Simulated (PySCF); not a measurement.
glyoxal (C2H2O2), singlet, geometry from GFN2-xTB. Base run: DF-BLYP/aug-cc-pVDZ in PySCF.

Here is a job for PySCF.
```python
from pyscf import gto, scf, dft
import numpy

mol = gto.Mole()
mol.atom = '''
    C     0.02026430    0.75833993    0.00748046
    C    -0.02026430   -0.75833993   -0.00748046
    O     1.03960208    1.38537393    0.03158832
    H    -0.97907997    1.22841153   -0.00597192
    O    -1.03960208   -1.38537393   -0.03158832
    H     0.97907997   -1.22841153    0.00597192
'''
mol.basis = 'aug-cc-pvdz'
mol.verbose = 4
mol.build()
print('smallest overlap eigenvalue', numpy.linalg.eigvalsh(mol.intor('int1e_ovlp'))[0])

mf = dft.RKS(mol)
mf.xc = 'blyp'
mf = mf.density_fit(auxbasis='def2-universal-jkfit')
mf.kernel()
```

The base run was repeated with changes; each row names its change, and settings that it needs were set with it.

```
change                                                  ΔE vs base (mEh)  basis functions  orbitals kept  dipole (D)  SCF cycles        outcome
------------------------------------------------------  ----------------  ---------------  -------------  ----------  ----------  -------------
base                                                               0.000              110            110        0.00           9      converged
remove_linear_dep_ threshold = 1e-6                                0.000              110            110        0.00           9      converged
remove_linear_dep_ threshold = 1e-2                                    -              110              -           -          50  not converged
remove_linear_dep_ threshold = 1e-5                                0.000              110            110        0.00           9      converged
uncontracted = on (with mol.basis = 'unc-aug-cc-pvdz')           -16.343              162            162        0.00           9      converged
remove_linear_dep_ threshold = 1e-4                                0.000              110            110        0.00           9      converged
cart = on                                                         -5.418              118            118        0.00           9      converged
remove_linear_dep_ threshold = 1e-3                                    -              110              -           -          50  not converged
remove_linear_dep_ threshold = 1e-8                                0.000              110            110        0.00           9      converged
```
